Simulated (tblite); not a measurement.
C6H13O2P.
Structure used (GFN2-xTB), in Å, numbered top down from 1:
```xyz
22
C6H13O2P angstrom
C      3.5210    0.6865   -0.5642
O      2.3651    0.4429    0.2295
C      1.2016    0.8749   -0.2578
O      1.0673    1.4366   -1.3135
P     -0.1238    0.6320    0.9997
C      0.3056   -1.0854    1.5419
C     -1.5344    0.3666   -0.2114
C     -1.3938   -0.8643   -1.0994
C     -2.8570    0.3508    0.5491
H      4.3608    0.2622   -0.0200
H      3.6581    1.7597   -0.7090
H      3.4151    0.2103   -1.5410
H      0.5589   -1.7333    0.7060
H      1.1553   -1.0204    2.2183
H     -0.5424   -1.4941    2.0884
H     -1.4956    1.2620   -0.8447
H     -0.4413   -0.8603   -1.6259
H     -1.4784   -1.7806   -0.5186
H     -2.1883   -0.8645   -1.8442
H     -3.6934    0.3137   -0.1463
H     -2.9550    1.2437    1.1625
H     -2.9159   -0.5203    1.1997
```

Method: GFN2-xTB as coded in tblite; computed harmonic values from a numerical Hessian at the method's own geometry, unscaled. Against measured fundamentals such values can be off by several per cent, at times by over 20. One conformer, not necessarily the lowest.

Harmonic wavenumbers (cm⁻¹): 34.0, 42.5, 59.0, 107.1, 135.6, 164.9, 191.4, 200.5, 225.9, 248.6, 272.7, 281.4, 318.3, 352.5, 416.0, 466.7, 612.5, 640.8, 736.6, 796.4, 872.7, 881.2, 930.0, 937.9, 980.7, 983.2, 1054.8, 1109.7, 1119.2, 1135.1, 1151.3, 1168.8, 1246.3, 1287.0, 1307.8, 1383.8, 1402.7, 1415.0, 1435.5, 1441.6, 1444.9, 1462.4, 1489.4, 1496.9, 1500.8, 1507.3, 1742.3, 2907.8, 2979.2, 2990.6, 3007.6, 3012.9, 3014.1, 3017.1, 3022.0, 3022.7, 3028.3, 3030.5, 3034.5, 3043.7.

A = 2450, B = 861.0, C = 771.2 MHz; mass 148.065 u (most abundant isotopes); point group C1, symmetry number 1.

Question: Zero-point energy?

Answer: ½Σν̃ = 39651 cm⁻¹ = 113.37 kcal/mol.

Question: What is S at 298.15 K and 1 bar for an ideal gas of classical rigid rotors and harmonic oscillators?

Answer: Translation 40.91, rotation 29.67, vibration 41.75: S = 112.3 cal/(mol K).

Question: And Cp and H(298.15 K) − H(0)?

Answer: Cp = 45.49 cal/(mol K), of which vibrations give 37.54 (their classical limit is 60 R = 119.2); H(298.15 K) − H(0) = 8.58 kcal/mol without the zero-point energy, 6.21 from vibrations.

Question: Blend soft modes into free rotors: weight 1/[1 + (100 cm⁻¹/ν̃)⁴] for the oscillator and the rest for a rotor with moment μB/(μ + B), μ = h/(8π²ν), B = 10⁻⁴⁴ kg m². What vibrational entropy results?

Answer: 37.45 cal/(mol K) in place of 41.75, which changes −T·S at 298.15 K by +1.28 kcal/mol.

Question: What must be added to the electronic energy to get the Gibbs energy at 298.15 K and 1 bar?

Answer: ZPE + [H(298.15 K) − H(0)] − T·S = 113.37 + 8.58 − 33.49 = 88.46 kcal/mol.

Hindered rotation and anharmonicity are outside this model. Other conformers, if any are populated, would add a mixing term that is left out. The structure is chiral; the term R ln 2 for an equal mix with its mirror image is left out.

Run on one thread, Arm Neoverse V1, no GPU, shared host. This covers the Hessian and the dipole derivatives.
